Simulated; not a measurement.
The same ligand exchange along the group B, Al, Ga, In.

Gas-phase electronic energies from the program, PBE0-D4/def2-TZVP geometries. CBS: MP2 limit from def2 TZ/QZ plus the TZ coupled-cluster correction, frozen cores. This one scheme is used for every species. Elements past krypton have def2 core potentials. For Ga, In outer-core shells are correlated without core-valence functions, which leaves a few kJ/mol of doubt a bond. Scalar relativity is left out up to krypton. One conformer a species, not always the lowest.

```
                                                             reaction  CCSD(T)/CBS(def2) (kJ/mol)
                    `CCB(Cl)Cl` + silanol → `[SiH3]OB(Cl)Cl` + ethane                        -124
`C[CH2][Al]([Cl])[Cl]` + silanol → `[SiH3][O][Al]([Cl])[Cl]` + ethane                        -161
`C[CH2][Ga]([Cl])[Cl]` + silanol → `[SiH3][O][Ga]([Cl])[Cl]` + ethane                           ?
`C[CH2][In]([Cl])[Cl]` + silanol → `[SiH3][O][In]([Cl])[Cl]` + ethane                         -46
```

Fill in the missing values. (Estimate.)

The program gave: `C[CH2][Ga]([Cl])[Cl]` + silanol → `[SiH3][O][Ga]([Cl])[Cl]` + ethane: -65.3 kJ/mol.

Largest T1 diagnostic: 0.014, for `[SiH3][O][In]([Cl])[Cl]`.

Wall-clock times of runs on species here: PBE0-D4/def2-TZVP vibrational analysis (10 runs), 20 s to 3.9 min each. They ran on 2 to 4 threads of various AMD EPYC, Arm Neoverse and Intel Xeon processors (where recorded), plus one NVIDIA H100 GPU for 2 of the runs. Some shared hosts and GPUs; development build.
